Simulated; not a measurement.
Cf V, 94 electrons, occupied as [Rn] 5f8.

Method: scalar-relativistic Kohn-Sham, BLYP, spin-unpolarised, spherical densities, finite nucleus; Fermi nuclear charge, rms radius 5.84 fm (estimated from 0.836 A^(1/3) + 0.57 fm); computed with a radial shooting solver on a logarithmic mesh with Libxc functionals.

Energy parts (eV):
total: -895558.78
kinetic: 1082589.12
electron-nucleus: -2289664.04
Hartree: 325924.40
exchange-correlation: -14408.27

Orbitals (lengths in bohr, moments of r in powers of bohr; r(max) is where P^2 peaks):
[
 {"orbital": "1s", "occ.": "2", "eigenvalue (eV)": "-135543.9", "<r^2>": "0.0002179", "r(max)": "0.007212"},
 {"orbital": "2s", "occ.": "2", "eigenvalue (eV)": "-26017.49", "<r^2>": "0.003227", "r(max)": "0.04370"},
 {"orbital": "2p", "occ.": "6", "eigenvalue (eV)": "-21117.93", "<r^2>": "0.002991", "r(max)": "0.03806"},
 {"orbital": "3s", "occ.": "2", "eigenvalue (eV)": "-6735.521", "<r^2>": "0.02069", "r(max)": "0.1242"},
 {"orbital": "3p", "occ.": "6", "eigenvalue (eV)": "-5395.008", "<r^2>": "0.02278", "r(max)": "0.1286"},
 {"orbital": "3d", "occ.": "10", "eigenvalue (eV)": "-4340.984", "<r^2>": "0.01908", "r(max)": "0.1055"},
 {"orbital": "4s", "occ.": "2", "eigenvalue (eV)": "-1812.181", "<r^2>": "0.09419", "r(max)": "0.2757"},
 {"orbital": "4p", "occ.": "6", "eigenvalue (eV)": "-1375.309", "<r^2>": "0.1119", "r(max)": "0.2978"},
 {"orbital": "4d", "occ.": "10", "eigenvalue (eV)": "-974.0783", "<r^2>": "0.1211", "r(max)": "0.3003"},
 {"orbital": "4f", "occ.": "14", "eigenvalue (eV)": "-563.1710", "<r^2>": "0.1158", "r(max)": "0.2576"},
 {"orbital": "5s", "occ.": "2", "eigenvalue (eV)": "-449.0918", "<r^2>": "0.3875", "r(max)": "0.5633"},
 {"orbital": "5p", "occ.": "6", "eigenvalue (eV)": "-309.6365", "<r^2>": "0.4973", "r(max)": "0.6291"},
 {"orbital": "5d", "occ.": "10", "eigenvalue (eV)": "-173.3630", "<r^2>": "0.6711", "r(max)": "0.7024"},
 {"orbital": "6s", "occ.": "2", "eigenvalue (eV)": "-99.7144", "<r^2>": "1.799", "r(max)": "1.174"},
 {"orbital": "6p", "occ.": "6", "eigenvalue (eV)": "-65.2892", "<r^2>": "2.703", "r(max)": "1.403"},
 {"orbital": "5f", "occ.": "8", "eigenvalue (eV)": "-48.6988", "<r^2>": "1.393", "r(max)": "0.8566"}
]

The highest occupied level is 5f at -48.699 eV. For comparison, the ionisation energy in NIST's Atomic Spectra Database is 52 eV (theoretical). In exact Kohn-Sham theory the highest level is minus the ionisation energy, but local and semilocal functionals leave it too shallow, through self-interaction and a potential that decays too fast; potentials with the right tail come closer. The electron density at the nucleus is 1.15e+07 e/bohr^3 (large components only). Summed over all electrons, <r^2> = 45.51 bohr^2, which gives a Langevin (diamagnetic) susceptibility term of -36 x 10^-6 cm^3/mol. The density falls to 0.001 e/bohr^3 at r = 3.23 bohr.

Beside tabulated values, note that spin-unpolarised runs miss the spin-polarisation part of the exchange energy of open shells, and scalar-relativistic runs lack spin-orbit coupling.

The calculation behind this took 0.18 s of wall time on one thread (processor not recorded).
